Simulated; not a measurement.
Results of a calculation; reference values are marked as such.
Problem. The mean radii <r> (bohr) of the occupied orbitals of an atom or ion are listed with their occupations. Level of theory: scalar-relativistic Kohn-Sham, BLYP, spin-polarised, spherical densities, finite nucleus; Fermi nuclear charge, rms radius of each element as measured or else 0.836 A^(1/3) + 0.57 fm (a radial shooting solver on a logarithmic mesh with Libxc functionals).

orbital  occ.      <r>
1s up       1  0.01260
1s down     1  0.01260
2s up       1  0.05284
2s down     1  0.05284
2p up       3  0.04999
2p down     3  0.04999
3s up       1   0.1365
3s down     1   0.1365
3p up       3   0.1419
3p down     3   0.1419
3d up       5   0.1294
3d down     5   0.1294
4s up       1   0.2935
4s down     1   0.2935
4p up       3   0.3182
4p down     3   0.3182
4d up       5   0.3288
4d down     5   0.3288
4f up       7   0.3195
4f down     7   0.3194
5s up       1   0.5920
5s down     1   0.5918
5p up       3   0.6604
5p down     3   0.6598
5d up       5   0.7389
5d down     5   0.7375
6s up       1    1.100

Name the element and its charge. Open shells, if any, are filled with parallel spins first.

Solution. Z = 97, berkelium, charge +18: Bk18+ in [Xe] 4f14 5d10 6s1. The 1s radius gives Z: for a bare nucleus <r> = (2 gamma + 1)/(2Z) with gamma = sqrt(1 - (Z/c)^2), 0.01244 bohr for Z = 97, and screening makes it slightly larger (0.01260 here). The occupations add up to 79, and the charge is Z minus that.

The calculation behind this took 0.31 s (wall time) on one thread (processor not recorded).
